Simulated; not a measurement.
PBE against B3LYP (VWN5) for H8O3Si3 (SMILES O[SiH](O)[Si@H](O)[SiH3]), multiplicity 1. Each level is taken at its own relaxed geometries (where no basis is named, def2-TZVP; DFT functionals carry a dispersion term only where D3 is named).

The structure compared is the lowest at B3LYP (VWN5) among those that both levels reach and that pass the checks made (modes over 15 cm⁻¹, clear bonding, no singlet with degenerate open orbitals and, where defined, T1 under 0.022 for singlets or 0.03 for open shells and <S²> within 0.1 of the pure value). Its geometry at B3LYP (VWN5):

```xyz
14

O     -1.5467    -1.5471     1.2280
Si    -1.5090    -0.6543    -0.1659
O     -2.9463     0.1496    -0.2748
Si     0.3257     0.8507    -0.1334
O      0.4556     1.7087    -1.5575
Si     2.3926    -0.2272     0.1922
H     -0.7280    -1.8747     1.6086
H     -1.4967    -1.5181    -1.3704
H     -3.2356     0.6565     0.4895
H      0.1118     1.7740     1.0243
H     -0.3339     2.1370    -1.9006
H      2.2946    -1.0384     1.4371
H      2.7035    -1.1495    -0.9278
H      3.5122     0.7328     0.3506
```
Charge 0, spin multiplicity 1.

At PBE another end (same bonds; that end against this one: another conformation, O–Si–Si–O torsions 42/167° against 68/171°; C1) lies 0.3 kcal/mol lower; it is left out because the other level gives no like end that passes the checks.

```
quantity                                 PBE  B3LYP (VWN5)  PBE − B3LYP (VWN5)
-------------------------------------  -----  ------------  ------------------
mean O–H bond (Å)                      0.970         0.961              +0.009
mean O–Si bond (Å)                     1.671         1.658              +0.013
mean Si–H bond (Å)                     1.500         1.487              +0.013
mean Si–Si bond (Å)                    2.363         2.363              -0.001
highest mode (cm⁻¹)                     3761          3868                -107
harmonic zero-point energy (kcal/mol)  51.67         53.30               -1.63
```

The ab initio and DFT runs are restricted. Only some starts were tried; other isomers or loose complexes may lie lower. Modes are matched by rank, not by symmetry. 

B3LYP (VWN5) is itself an approximate functional, so these are differences between two approximations. Differences are taken before rounding.
Bonds are judged by distance (1.2 times the sum of covalent radii, 1.32 for bridging hydrogen, 1.5 where pieces are held stiffly; atoms across a flat four-ring of two O, N, S or halogen bridges, and doubly bridged s-block atoms, are not joined).
